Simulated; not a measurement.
The arsenic ion As3+, configuration [Ar] 3d9 4s2 5s1 (not the ground configuration). Calculated with a radial shooting solver on a logarithmic mesh with Libxc functionals: scalar-relativistic Kohn-Sham, PBE, spin-polarised, spherical densities, finite nucleus; open shells are filled with parallel spins first; Fermi nuclear charge, rms radius 4.0968 fm.

Normalised radial functions P(r) = r R(r), r in bohr:

```
   r/bohr * 3p up, o 3p down, + 4s down (the largest magnitude, 1.39, reaches the edge; | marks zero, & curves that meet)
 0.004086                             &+
 0.004681                             &+
 0.005407                             & +
 0.006244                             & +
 0.007154                             & +
 0.008262                             |&+
 0.009541                             |&+
  0.01093                             |& +
  0.01262                             |& +
  0.01458                             |& +
   0.0167                             | &+
  0.01929                             | &+
  0.02228                             |  &
  0.02552                             |  +&
  0.02948                             |  +&
  0.03404                             |  + &
    0.039                             | +   &
  0.04504                             | +     &
  0.05202                             |+       &
   0.0596                             +          &
  0.06883                            +|           &
  0.07949                          +  |            &
  0.09107                         +   |             &
   0.1052                        +    |              &
   0.1215                        +    |             &
   0.1392                       +     |            &
   0.1607                        +    |         &
   0.1856                         +   |     &
   0.2126                           + | &
   0.2456                         &   +
   0.2836                  &          |  +
   0.3249             &               |     +
   0.3753       &                     |       +
   0.4334    &                        |        +
   0.4965  &                          |       +
   0.5734  &                          |     +
   0.6622     &                       |  +
   0.7587        &                  + |
   0.8762             &        +      |
    1.012                 &           |
    1.159              +      &       |
    1.339            +           &    |
    1.546            +             &  |
    1.772             +              &|
    2.046                +           &|
    2.363                   +         &
    2.707                      +      &
    3.126                         +   &
    3.611                           + &
    4.137                            +&
    4.777                             &
    5.517                             &
    6.321                             &
      7.3                             &
     8.43                             &
    9.659                             &
    11.15                             &
```

3p up: eigenvalue -187.31 eV, 1 radial node at r = 0.222 bohr, <r> = 0.609 bohr, 90 % of the charge inside 0.930 bohr. 3p down: eigenvalue -185.81 eV, 1 radial node at r = 0.222 bohr, <r> = 0.609 bohr, 90 % of the charge inside 0.931 bohr. 4s down: eigenvalue -51.955 eV, 3 radial nodes at r = 0.0584, 0.240, 0.719 bohr, <r> = 1.64 bohr, 90 % of the charge inside 2.39 bohr.

Time and hardware: the run behind this needed 0.26 s of wall time on one thread (processor not recorded).
